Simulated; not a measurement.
`C=[N][GeH]1[CH2][O]1`, relaxed with RKS PBE0-D4/def2-TZVP from a PBE-D4/def2-SVP geometry. The force threshold is 0.005 eV/Å; the program also tests the step.

Total charge 0; spin multiplicity 1.

Start:

```xyz
10

C    -1.800   -0.677   -0.525
N    -1.535   -0.222    0.642
Ge    0.257    0.097    1.058
C     1.473    0.863   -0.233
O     1.387   -0.551   -0.308
H    -2.863   -0.860   -0.802
H    -1.037   -0.920   -1.305
H     0.655   -0.451    2.438
H     1.019    1.435   -1.071
H     2.444    1.287    0.106
```

```csv
step,energy (eV),largest force (eV/Å),largest move (Å)
1,-62197.5694,0.811,0.000
2,-62197.6288,0.357,0.029
3,-62197.6419,0.271,0.051
4 (rejected),-62197.6252,0.556,0.045
5,-62197.6460,0.072,0.023
6,-62197.6476,0.042,0.023
7,-62197.6478,0.027,0.007
8,-62197.6479,0.008,0.004
9,-62197.6479,0.006,0.002
10 (rejected),-62197.6479,0.016,0.004
11,-62197.6479,0.002,0.002
```

End:

```xyz
10

C    -1.806   -0.685   -0.520
N    -1.504   -0.199    0.605
Ge    0.279    0.045    1.005
C     1.465    0.894   -0.206
O     1.412   -0.534   -0.313
H    -2.864   -0.818   -0.773
H    -1.080   -0.998   -1.282
H     0.637   -0.436    2.404
H     1.043    1.436   -1.054
H     2.419    1.295    0.135
```

It took 28 s on 4 threads of an Intel Xeon Platinum 8488C on a shared host, with 0.59 GiB of host memory at the peak.
